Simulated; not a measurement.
Two isomers of C7H9N: A = `Cc1ccc(C)nc1`, B = `Cc1cccc(C)n1`.

Gas-phase electronic energies from the program, PBE0-D4/def2-TZVP geometries. CBS: MP2 limit from def2 TZ/QZ plus the TZ coupled-cluster correction, frozen cores. DFT in def2-TZVPP. B3LYP here is the variant with VWN-RPA as its local correlation; programs differ in this.

A:

```xyz
17

C    -2.365    1.202   -0.953
C    -1.117    0.548   -0.451
C    -0.017    1.280   -0.021
C     1.109    0.622    0.434
C     1.126   -0.770    0.456
C     2.315   -1.537    0.938
N     0.078   -1.482    0.047
C    -0.996   -0.836   -0.387
H    -2.819    1.835   -0.186
H    -2.160    1.837   -1.819
H    -3.105    0.458   -1.252
H    -0.043    2.366   -0.044
H     1.975    1.180    0.772
H     2.037   -2.174    1.781
H     2.684   -2.196    0.148
H     3.124   -0.875    1.250
H    -1.827   -1.460   -0.712
```

B:

```xyz
17

C    -0.479    0.560   -2.509
C    -0.458    0.279   -1.038
C    -1.621    0.350   -0.278
C    -1.548    0.082    1.077
C    -0.324   -0.246    1.631
C     0.794   -0.297    0.804
C     2.143   -0.649    1.351
N     0.720   -0.039   -0.501
H    -1.165   -0.114   -3.028
H     0.520    0.434   -2.921
H    -0.816    1.581   -2.707
H    -2.563    0.610   -0.746
H    -2.437    0.130    1.696
H    -0.229   -0.462    2.689
H     2.881   -0.624    0.551
H     2.444    0.052    2.134
H     2.137   -1.648    1.795
```

Problem. Which isomer does CCSD(T)/CBS put lower? Give the gap. (Best estimate.)

Solution. The calculation gave: B, by 1.3 kcal/mol.

Problem. Give E(B) − E(A) in kcal/mol with LDA (SPW92), B3LYP-D4, CCSD(T)/def2-TZVPP, PBE-D4, CCSD/def2-TZVPP, ωB97M-V, MP2/def2-TZVPP. (Best estimate.)

Solution. Computed: LDA (SPW92) -1.3, B3LYP-D4 -1.3, CCSD(T)/def2-TZVPP -1.2, PBE-D4 -1.2, CCSD/def2-TZVPP -1.2, ωB97M-V -1.5, MP2/def2-TZVPP -0.8. None reverses the order clearly.

Largest T1 diagnostic: 0.012.

Leaving LDA and LC-ωPBE aside and taking each functional with its dispersion term where it has one, the values, not all of them listed here, spread over 0.3 kcal/mol, from ωB97M-V to revPBE-D4.

Wall times of runs on species here (17 atoms): revPBE-D4/def2-TZVPP single point (2 runs), 2.2 to 5.5 s each; PBE-D4/def2-TZVPP single point (2 runs), 3.2 to 6 s each; B97M-V/def2-TZVPP single point (2 runs), 3 to 6.5 s each; B3LYP-D4/def2-TZVPP single point (2 runs), 4.2 to 6 s each; wB97M-V/def2-TZVPP single point (2 runs), 5 to 12 s each; PBE0-D4/def2-TZVP relaxation (2 runs), 19 to 66 s each. They ran on one NVIDIA H100 GPU, with 2 threads of AMD EPYC 7R13. The hosts and some GPUs were shared with other jobs. The program was a development build.
